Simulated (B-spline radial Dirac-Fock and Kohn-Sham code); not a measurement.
Binding energies of Pa⁴⁺

System: Pa⁴⁺ in the configuration [Rn] 5f1, inside a Watson sphere of charge -4 and radius 1.8 Å (a model of the Madelung potential; inside it an electron's potential energy is raised by 32.0 eV); nuclear rms radius 5.6995 fm (A = 231).

Input of the calculation (task.json; shells as n, l, electrons):

```json
{"items": [{
  "Z": 91,
  "q": 4,
  "cfg": [[1, 0, 2], [2, 0, 2], [2, 1, 6], [3, 0, 2], [3, 1, 6], [3, 2, 10], [4, 0, 2], [4, 1, 6], [4, 2, 10], [4, 3, 14], [5, 0, 2], [5, 1, 6], [5, 2, 10], [5, 3, 1], [6, 0, 2], [6, 1, 6]],
  "A": 231,
  "rrms": 5.6995,
  "watson": [-4, 1.8],
  "do": ["binding"]
}]}
```

Launch: `python xray_run.py task.json out`

Calculated with an atomic code on a B-spline grid, using Dirac-Fock ΔSCF + Breit + QED. Electron correlation is not included. Energies are counted from the vacuum level.

All terms are in eV, carry their sign (relaxation lowers the binding energy) and add up to the binding energy; ⟨r⟩ is the mean radius of the orbital in the initial state.

```
subshell  −ε (Koopmans)  relaxation    Gaunt  retardation      QED  binding energy  ⟨r⟩ (bohr)
      1s       113417.4     -101.99  -511.20        49.29  -246.21        112607.3       0.014
      2s        21285.9      -60.38   -61.62         4.74   -40.41         21128.3       0.057
   2p1/2        20490.4      -66.14  -104.19        10.06    -2.92         20327.2       0.047
   2p3/2        16860.8      -60.26   -66.41        15.70    -5.18         16744.7       0.057
      3s         5440.6      -33.35   -12.01         0.90    -9.50          5386.7       0.149
   3p1/2         5080.2      -34.92   -20.46         1.62    -0.95          5025.5       0.141
   3p3/2         4237.6      -31.69   -12.54         3.14    -1.37          4195.1       0.159
   3d3/2         3667.7      -35.36    -9.06         0.87     0.69          3624.8       0.137
   3d5/2         3497.1      -34.29    -6.31         0.95     0.26          3457.7       0.143
      4s         1425.6      -14.49    -2.65         0.19    -2.49          1406.1       0.325
   4p1/2         1262.6      -14.63    -4.66         0.35    -0.18          1243.5       0.324
   4p3/2         1041.4      -12.95    -2.53         0.73    -0.30          1026.4       0.359
   4d3/2          780.2      -13.20    -1.38         0.10     0.21           765.9       0.357
   4d5/2          739.1      -12.70    -0.73         0.13     0.11           725.9       0.367
   4f5/2          394.9      -13.43     0.20        -0.11     0.19           381.8       0.359
   4f7/2          384.5      -13.17     0.49        -0.10     0.15           371.9       0.364
      5s          332.6       -5.00    -0.50         0.02    -0.59           326.5       0.686
   5p1/2          267.4       -4.76    -0.90         0.05    -0.01           261.8       0.715
   5p3/2          216.0       -4.05    -0.41         0.14    -0.04           211.6       0.790
   5d3/2          116.8       -3.46    -0.09        -0.01     0.06           113.3       0.889
   5d5/2          109.0       -3.26     0.02         0.00     0.04           105.8       0.916
      5f          12.06       -1.35     0.14        -0.03     0.03           10.86       1.390
      6s          59.37       -0.83    -0.08         0.00    -0.12           58.33       1.504
   6p1/2          37.70       -0.75    -0.15         0.00     0.00           36.80       1.644
   6p3/2          27.82       -0.54    -0.06         0.02     0.00           27.24       1.832
```

For the deepest level, K (1s), the Breit terms make up -0.410 % of the binding energy, QED -0.219 % and orbital relaxation -0.091 %.

Spin-orbit splittings: 2p 3582.5 eV, 3p 830.4 eV, 3d 167.1 eV, 4p 217.1 eV, 4d 40.04 eV, 4f 9.94 eV, 5p 50.13 eV, 5d 7.51 eV.
